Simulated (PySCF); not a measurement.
## Finite-field polarisability of Ne(2+) (neon, charge +2)

[He] 2s2 2p4, high-spin 3P determinant. Calculation: PySCF 2.14, in dyall-acv3z (15s9p4d2f, 76 functions); scalar relativity by spin-free X2C-1e. Frozen: 1s2. Energy changes in a uniform field (μhartree):

```csv
axis,F (au),HF,MP2,CCSD,CCSD(T)
x,0.015,-101.334,-101.592,-101.476,-101.571
x,0.03,-405.346,-406.383,-405.918,-406.299
y,0.017,-98.366,-100.970,-101.358,-101.552
y,0.034,-393.525,-403.948,-405.499,-406.277
```

By symmetry the remaining axis equals x.

Problem. Derive α along x at CCSD(T) from the two fields.

Solution. With ΔE = −αF²/2 − γF⁴/24, α = −(16 ΔE(F) − ΔE(2F))/(6F²) = 0.9028 bohr³.

Problem. And the mean polarisability at each level?

Solution. The components xx, yy, zz at CCSD(T) are 0.9028, 0.7027, 0.9028, the third axis being equal by symmetry to one of the two computed. Means: HF 0.8274, MP2 0.8349, CCSD 0.8351, CCSD(T) 0.8361 bohr³.
